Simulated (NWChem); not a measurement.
System: GaH$_{4}$OCl; SMILES of its parts O.[Cl][GaH2]

The following NWChem deck was run.

```
start job
memory heap 200 mb stack 900 mb global 1100 mb
geometry units angstroms noautoz
  Ga     0.598960    -0.476943     0.049544
  H      1.084407    -1.012366    -1.341160
  H      1.269375    -0.638082     1.448098
  Cl    -0.696834     1.320940    -0.114828
  O     -1.209908    -1.607446     0.249906
  H     -1.823663    -0.850506     0.225173
  H     -1.414260    -2.137619    -0.531998
end
basis spherical
  Ga library def2-svpd
  H library def2-svpd
  Cl library def2-svpd
  O library def2-svpd
end
dft
  xc r2scan
  iterations 200
  vectors input hcore
end
task dft gradient
```

Parts of the log:

```
             Northwest Computational Chemistry Package (NWChem) 7.3.0
             --------------------------------------------------------

 C1  symmetry detected

                             Geometry "geometry" -> ""
                             -------------------------

 Output coordinates in angstroms (scale by  1.889725989 to convert to a.u.)

  No.       Tag          Charge          X              Y              Z
 ---- ---------------- ---------- -------------- -------------- --------------
    1 Ga                  31.0000     0.53186471    -0.50538801     0.00507908
    2 H                    1.0000     0.89060447    -1.03791920    -1.42464485
    3 H                    1.0000     1.05558078    -0.99294794     1.39049676
    4 Cl                  17.0000    -0.13612440     1.61410734     0.00140201
    5 O                    8.0000    -1.54493123    -1.02842964     0.06450537
    6 H                    1.0000    -1.89297324    -0.11881690     0.10617682
    7 H                    1.0000    -1.86745341    -1.39567521    -0.76935742

 Effective nuclear repulsion energy (a.u.)     269.2284509085

                                 NWChem DFT Module
                                 -----------------

 Summary of "ao basis" -> "ao basis" (spherical)
 ------------------------------------------------------------------------------
       Tag                 Description            Shells   Functions and Types
 ---------------- ------------------------------  ------  ---------------------
 Ga                        def2-svpd                14       38   6s4p4d
 H                         def2-svpd                 4        8   2s2p
 Cl                        def2-svpd                11       27   5s4p2d
 O                         def2-svpd                 9       23   4s3p2d

            General Information
            -------------------
          SCF calculation type: DFT
          Wavefunction type:  closed shell.
          No. of atoms     :     7
          No. of electrons :    60
           Alpha electrons :    30
            Beta electrons :    30
          Charge           :     0
          Spin multiplicity:     1
          Use of symmetry is: off; symmetry adaption is: off
          Maximum number of iterations: 200
          AO basis - number of functions:   120
                     number of shells:    50
          Convergence on energy requested:  1.00D-06
          Convergence on density requested:  1.00D-05
          Convergence on gradient requested:  5.00D-04

              XC Information
              --------------
                      r^2SCAN Method XC Functional
               r^2SCAN metaGGA Exchange Functional  1.000
                     r^2SCAN Correlation Potential  1.000

             Grid Information
             ----------------
          Grid used for XC integration:  medium
          Radial quadrature: Mura-Knowles
          Angular quadrature: Lebedev.
          Tag              B.-S. Rad. Rad. Pts. Rad. Cut. Ang. Pts.
          ---              ---------- --------- --------- ---------
          Ga                  1.30      112          11.0       590
          H                   0.35       45          12.0       434
          Cl                  1.00       88          12.0       590
          O                   0.60       49          12.0       434
          Grid pruning is: on
          Number of quadrature shells:   429
          Spatial weights used:  Erf1

      Non-variational initial energy
      ------------------------------

 Total energy =     269.228451
 1-e energy   =       0.000000
 2-e energy   =       0.000000
 HOMO         =     -22.886424
 LUMO         =     -22.435938

   convergence    iter        energy       DeltaE   RMS-Dens  Diis-err
 ---------------- ----- ----------------- --------- --------- ---------
 d= 0,ls=0.0,diis     1  -2379.3198537855 -2.65D+03  8.38D-01  1.06D+02
 d= 0,ls=0.0,diis     2  -2173.9642590926  2.05D+02  7.32D-01  3.80D+02
 d= 0,ls=0.0,diis     3  -2378.7323463755 -2.05D+02  2.25D-01  1.60D+02
 d= 0,ls=0.5,diis     4  -2456.8571744417 -7.81D+01  3.87D-02  4.66D+01
 d= 0,ls=0.5,diis     5  -2461.9038351456 -5.05D+00  1.30D-02  2.18D+00
 d= 0,ls=0.5,diis     6  -2462.1430259250 -2.39D-01  3.71D-03  1.42D+00
  Resetting Diis
 d= 0,ls=0.5,diis     7  -2462.1435276662 -5.02D-04  1.96D-03  1.39D+00
 d= 0,ls=0.5,diis     8  -2462.1607025000 -1.72D-02  8.16D-03  1.08D+00
 d= 0,ls=0.5,diis     9  -2462.1958872368 -3.52D-02  2.66D-03  8.42D-01
 d= 0,ls=0.5,diis    10  -2462.2317641096 -3.59D-02  1.15D-03  5.64D-02
 d= 0,ls=0.5,diis    11  -2462.2360056521 -4.24D-03  4.77D-04  5.68D-03
 d= 0,ls=0.5,diis    12  -2462.2365903991 -5.85D-04  2.12D-04  8.50D-04
 d= 0,ls=0.5,diis    13  -2462.2367089009 -1.19D-04  1.07D-04  1.32D-04
 d= 0,ls=0.5,diis    14  -2462.2367326965 -2.38D-05  5.54D-05  2.67D-05
 d= 0,ls=0.5,diis    15  -2462.2367379506 -5.25D-06  3.15D-05  6.90D-06
 d= 0,ls=0.5,diis    16  -2462.2367395445 -1.59D-06  1.77D-05  2.18D-06
 d= 0,ls=0.5,diis    17  -2462.2367400802 -5.36D-07  1.05D-05  7.17D-07
 d= 0,ls=0.5,diis    18  -2462.2367402624 -1.82D-07  6.27D-06  2.49D-07

[...]

                         DFT ENERGY GRADIENTS

    atom               coordinates                        gradient
                 x          y          z           x          y          z
   1 Ga      1.005079  -0.955045   0.009598   -0.004043   0.005157   0.000356
   2 H       1.682998  -1.961383  -2.692188    0.000803  -0.001248  -0.002783
   3 H       1.994758  -1.876400   2.627658    0.001359  -0.001312   0.002639
   4 Cl     -0.257238   3.050221   0.002649    0.000310  -0.003165  -0.000056
   5 O      -2.919497  -1.943450   0.121897    0.000211   0.000187  -0.000386
   6 H      -3.577201  -0.224531   0.200645    0.001130  -0.000596  -0.000707
   7 H      -3.528975  -2.637444  -1.453875    0.000231   0.000977   0.000937
```

Level: r2SCAN/def2-SVPD. Geometry: optimised at PBE0/def2-SVP.
